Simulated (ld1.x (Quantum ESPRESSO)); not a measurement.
## A failed generation for neptunium (Np)

Input:

```
&input
   title='Np', zed=93., rel=1, dft='PBE', iswitch=3,
   config='[Rn] 5f4 6d1 7s1 7p0',
   nld=4, rlderiv=3.80, eminld=-6.0, emaxld=5.0, deld=0.02
 /
 &inputp
   pseudotype=2, tm=.false., lloc=0,
   nlcc=.false.,
   file_pseudopw='Np.UPF', file_wfcaegen='ae.wfc', file_wfcncgen='nc.wfc', file_beta='beta', file_chi='chi'
 /
4
6P  2  1   6.00   0.00  1.86  1.86  0.0
6D  3  2   1.00   0.00  3.50  3.50  0.0
5F  4  3   4.00   0.00  1.85  1.85  0.0
6S  1  0   2.00   0.00  1.45  1.45  0.0
 &test
   configts(1)='5f4 6s2 6p6 6d1 7s1 7p0'
 /
```

```bash
ld1.x < Np.in > Np.out
```

End of the output:

```
      Wfc   6P  rcut= 1.854  Estimated cut-off energy=       51.59 Ry
     l=   1 Node at 0.50530176
      This function has    1 nodes for 0 < r <    1.854

 %%%%%%%%%%%%%%%%%%%%%%%%%%%%%%%%%%%%%%%%%%%%%%%%%%%%%%%%%%%%%%%%%%%%%%%%%%%%%%
     Error in routine compute_phi (1):
     phi has nodes before r_c
 %%%%%%%%%%%%%%%%%%%%%%%%%%%%%%%%%%%%%%%%%%%%%%%%%%%%%%%%%%%%%%%%%%%%%%%%%%%%%%

     stopping ...
```

Q: Why did it fail, and what change makes it run?

A: The run stopped because the RRKJ expansion in Bessel functions gave a pseudo-wave with a node inside its radius. A run that differs only in the following succeeds: wave 6p (bound): rc 1.86 bohr becomes 6p (bound): rc 2.95 bohr. This is one of several that fit.

Cost: of two timed runs behind this (1 unconverged or failed), the shorter lasted 0.14 s of wall time and the longer 2 s, on one thread (processor not recorded). Quantum ESPRESSO was version 7.5.
